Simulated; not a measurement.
No3+, 99 electrons, occupied as [Rn] 5f12 7s1 (not the ground configuration). Calculated with a radial shooting solver on a logarithmic mesh with Libxc functionals: scalar-relativistic Kohn-Sham, r2SCAN, spin-unpolarised, spherical densities, finite nucleus; meta-GGA in the generalised Kohn-Sham scheme; Fermi nuclear charge, rms radius 5.9 fm (estimated from 0.836 A^(1/3) + 0.57 fm).

X-ray form factor f0, the Fourier transform of the density (f0(0) = 99):

| sin(theta)/lambda (1/angstrom) | f0 (electrons) |
|---|---|
| 0.05 | 98.050 |
| 0.1 | 95.417 |
| 0.15 | 91.608 |
| 0.2 | 87.153 |
| 0.25 | 82.456 |
| 0.3 | 77.785 |
| 0.4 | 69.138 |
| 0.5 | 61.839 |
| 0.6 | 55.850 |
| 0.8 | 46.719 |
| 1 | 40.045 |
| 1.25 | 33.760 |
| 1.5 | 28.748 |
| 2 | 20.996 |

Timing: the run behind this took 0.16 s of wall time on one thread (processor not recorded).
